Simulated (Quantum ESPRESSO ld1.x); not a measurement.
Coherent X-ray form factor from a spherical all-electron density. Calculated with ld1.x of Quantum ESPRESSO 7.5: Dirac Kohn-Sham, relativistic LDA (MacDonald-Vosko exchange, VWN5 correlation), spin-unpolarised, spherical densities, point nucleus.

sin(theta)/lambda (1/angstrom)  f0 (electrons)
0.05                                    82.860
0.1                                     79.849
0.15                                    75.845
0.2                                     71.610
0.25                                    67.537
0.3                                     63.739
0.4                                     56.926
0.5                                     51.021
0.6                                     45.953
0.8                                     37.935
1                                       31.819
1.25                                    25.788
1.5                                     21.244
2                                       15.913

The species is in the configuration that NIST lists as its ground one. Which atom or ion scatters so?

Answer. The astatine ion At+, [Hg] 6p4. Extrapolating in s^2 from the first two rows gives f0(0) = 83.9, near the electron count 84; among species with that count, the fall with angle is slower the higher Z, and the table is that of Z = 85; from so few rows the species is fixed only to a neighbour or two.

Run time: the run behind this took 1.3 s of wall time on one thread (processor not recorded).
